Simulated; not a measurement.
Reactions of CH₅AlF₂Ge, SMILES `[CH3][Ge]([F])([F])[AlH2]`.

Program: an electronic-structure code. Geometries: PBE0-D4/def2-TZVP. ΔE: electronic, gas phase. CCSD(T)/CBS is the MP2 limit (def2-TZVPP, def2-QZVPP) plus CCSD(T) − MP2 in def2-TZVPP, frozen cores. This one scheme is used for every species, atoms too. DFT in def2-TZVPP. No spin–orbit coupling; open shells (•) take unrestricted orbitals. Spin–orbit coupling would lower the free atoms: a little for Al, C, F; clearly for Ge. Bonds to Ge are less sure, by a few kJ/mol each and by 10 to 20 or more in all where they break to atoms, as the def2 sets lack core-valence functions. Scalar relativity is left out up to krypton. Each species was taken in one conformer, which may not be the lowest.

```csv
reaction,CCSD(T)/CBS(def2) (kJ/mol)
`[CH3][Ge]([F])([F])[AlH2]` + CH₃OH → `C[O][AlH2]` + `[CH3][GeH]([F])[F]`,-116
`[CH3][Ge]([F])([F])[AlH2]` → `[F][Ge][F]` + `[CH3][AlH2]`,63
`[CH3][Ge]([F])([F])[AlH2]` + HCl → `[CH3][Ge]([F])([F])[Cl]` + `[AlH3]`,?
`[CH3][Ge]([F])([F])[AlH2]` + NH₃ → `[CH3][Ge]([NH2])([F])[F]` + `[AlH3]`,-1
`[CH3][Ge]([F])([F])[AlH2]` → Al• + C• + 2 F• + Ge• + 5 H•,3326
`[CH3][Ge]([F])([F])[AlH2]` + `C=C(N)Cl` → `[CH3][Ge]([F])([F])[Cl]` + `C=[C](N)[AlH2]`,-115
`[CH3][Ge]([F])([F])[AlH2]` + `C[Si]1(Cl)CC1` → `C[Si]1([AlH2])CC1` + `[CH3][Ge]([F])([F])[Cl]`,?
`[CH3][Ge]([F])([F])[AlH2]` + `C[SiH2][SiH](O)Cl` → `C[SiH2][SiH]([AlH2])Cl` + `[CH3][Ge]([OH])([F])[F]`,?
`[CH3][Ge]([F])([F])[AlH2]` + H–F → `[CH3][Ge]([F])([F])[F]` + `[AlH3]`,-45
`[CH3][Ge]([F])([F])[AlH2]` + BH₃ → `[BH2][Ge]([F])([F])[AlH2]` + CH₄,7
```

Q: Fill in the missing values. (Estimate.)

A: the program gave: `[CH3][Ge]([F])([F])[AlH2]` + HCl → `[CH3][Ge]([F])([F])[Cl]` + `[AlH3]`: -52.0 kJ/mol; `[CH3][Ge]([F])([F])[AlH2]` + `C[Si]1(Cl)CC1` → `C[Si]1([AlH2])CC1` + `[CH3][Ge]([F])([F])[Cl]`: +27.0 kJ/mol; `[CH3][Ge]([F])([F])[AlH2]` + `C[SiH2][SiH](O)Cl` → `C[SiH2][SiH]([AlH2])Cl` + `[CH3][Ge]([OH])([F])[F]`: +61.4 kJ/mol.

Largest T1 diagnostic: 0.018, for Al•.

Wall-clock times of runs on species here (2 to 14 atoms): PBE0-D4/def2-TZVPP single point (23 runs), 0.15 to 9.5 s each; PBE0-D4/def2-TZVP relaxation (23 runs), 0.65 s to 3.8 min each; MP2/def2-QZVPP single point (14 runs), 4.7 to 61 s each; CCSD(T)/def2-TZVPP single point (23 runs), 0.25 s to 22 min each. They ran on 2 to 4 threads of various AMD EPYC and Arm Neoverse processors (where recorded). Some hosts were shared, so the times are rough. The program was a development build.
